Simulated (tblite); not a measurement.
Isomers of C3H9NOSi. Computed with GFN2-xTB (tblite): harmonic, unscaled wavenumbers at the GFN2-xTB geometry, gas phase. This tight-binding method is rough: wavenumbers can miss measured ones by several per cent, in bad cases by 10 to 20. Modes of hydrogen on silicon can be 10 to 20 % off. One conformer each.

Electronic energies: GFN2-xTB at the same geometries; isomer energies are rough at this level and their order can be wrong.

| SMILES | electronic energy, lowest = 0 (kJ/mol) |
| --- | --- |
| C[SiH2]NC(C)=O | 9.1 |
| C=CCO[SiH2]N | 27.7 |
| C=CO[SiH2]NC | 0.0 |

Task: How do GFN2-xTB zero-point energies change the relative energies?

Result: 
| SMILES | ZPE (kJ/mol) | of it from modes above 1550 cm⁻¹ | electronic (kJ/mol) | with ZPE, lowest = 0 (kJ/mol) | lowest mode (cm⁻¹) | rings |
| --- | --- | --- | --- | --- | --- | --- |
| C=CO[SiH2]NC | 302.9 | 166.1 | 0.0 | 0.0 | 51 | 0 |
| C[SiH2]NC(C)=O | 302.5 | 167.0 | 9.1 | 8.7 | 74 | 0 |
| C=CCO[SiH2]N | 302.2 | 168.9 | 27.7 | 26.9 | 9i | 0 |

The zero-point energies span 0.7 kJ/mol, from `C=CCO[SiH2]N` to `C=CO[SiH2]NC`. Slightly imaginary modes are left out of the zero-point energy: `C=CCO[SiH2]N` 8.6i cm⁻¹. The order is unchanged.

Time and hardware: 3 timed runs behind this (GFN2-xTB harmonic vibrations; inputs of 15 atoms) took 0.32 to 0.68 s of wall time each, on one thread of various Arm Neoverse processors. The hosts were shared, so the times are rough.
